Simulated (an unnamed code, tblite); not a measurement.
Isomers of Ge3C4 (singlet), found by a short tight-binding search and relaxed with PBE0-D4/def2-SVP in the unnamed code.

The xTB rows come from tblite. Correlated methods freeze 31 core orbitals; core or outer-core shells of Ge are correlated, in sets that lack core-valence functions.

Run but left out: HF/def2-SVP (A: restricted singlet, unstable towards broken spin symmetry); B2PLYP/def2-TZVP (A: restricted singlet, unstable in another Hartree–Fock run and untested here).

A: The restricted singlet is unstable towards broken spin symmetry in Hartree–Fock (as tested in another run); at LDA (SPW92)/def2-TZVP, PBE-D4/def2-TZVP, r2SCAN-D4/def2-TZVP, PBE0-D4/def2-TZVP this wasn't settled. At CCSD(T)/def2-SVP the restricted singlet (for correlated methods, its reference) is unstable: a solution with broken spin symmetry lies lower. B: At CCSD(T)/def2-SVP the restricted singlet (for correlated methods, its reference) is unstable: a solution with broken spin symmetry lies lower. C: The restricted singlet is unstable towards broken spin symmetry in Hartree–Fock (as tested in another run); at LDA (SPW92)/def2-TZVP, PBE-D4/def2-TZVP, r2SCAN-D4/def2-TZVP, PBE0-D4/def2-TZVP this wasn't settled. At CCSD(T)/def2-SVP the restricted singlet (for correlated methods, its reference) is unstable: a solution with broken spin symmetry lies lower.

Other spin states were run for one of them alone.

A:

```xyz
7

Ge   -2.6203   -0.9508    0.1867
Ge   -0.8428   -0.2489   -1.2488
Ge    1.9891    0.6619    1.2345
C     0.8383    0.3821   -1.7810
C     1.3851    0.5274   -0.6359
C     0.2032    0.0141    1.2995
C    -0.9525   -0.3858    0.9450
```

B:

Cartesian coordinates in Å:
```
Ge 0.6756 -0.1796 -2.0566
Ge -0.7949 0.4600 1.9683
Ge 0.5536 -1.3002 0.4083
C -1.0355 -0.4256 -0.9904
C -1.4647 -0.2400 0.1831
C 0.8190 0.9359 0.8306
C 1.2469 0.7495 -0.3433
```

C:

```xyz
7

Ge    0.0714    1.2580    2.7856
Ge   -0.1252    0.6873   -2.2319
Ge   -0.0478    1.5660    0.3706
C     0.0549   -0.8672    0.4636
C     0.0114   -1.1810   -0.8317
C    -0.0415   -1.2482   -2.1173
C     0.0768   -0.2150    1.5612
```

**Question.** Estimate which lies lowest at each level, and how far above it the others are (kJ/mol).

**Answer.** 
```csv
level,A,B,C
GFN1-xTB,32.7,40.4,0.0
GFN2-xTB,74.7,0.0,18.8
LDA (SPW92)/def2-TZVP,43.5,0.0,0.6
PBE-D4/def2-TZVP,40.2,0.0,2.6
r2SCAN-D4/def2-TZVP,34.8,0.0,11.5
PBE0-D4/def2-TZVP,56.4,0.0,33.4
MP2/def2-SVP,60.6,0.0,20.8
CCSD/def2-SVP,64.3,0.0,68.5
CCSD(T)/def2-SVP,54.4,0.0,45.9
```
Point groups (tolerance 0.1 Å): A Cs, B C2v, C Cs. Lower isomers may exist.

Timing: timed runs behind this (inputs of 7 atoms), on Arm Neoverse V2. Among them: PBE-D4/def2-TZVP single point in the unnamed code (3 runs), 4.8 to 5.5 s each on 4 threads; r2SCAN-D4/def2-TZVP single point in the unnamed code (3 runs), 9.5 s each on 4 threads; PBE0-D4/def2-TZVP single point in the unnamed code (3 runs), 9 to 12 s each on 4 threads; CCSD(T)/def2-SVP single point in the unnamed code (3 runs), 45 to 51 s each on 4 threads. The hosts were shared, so the times are rough. The unnamed code was a development build.
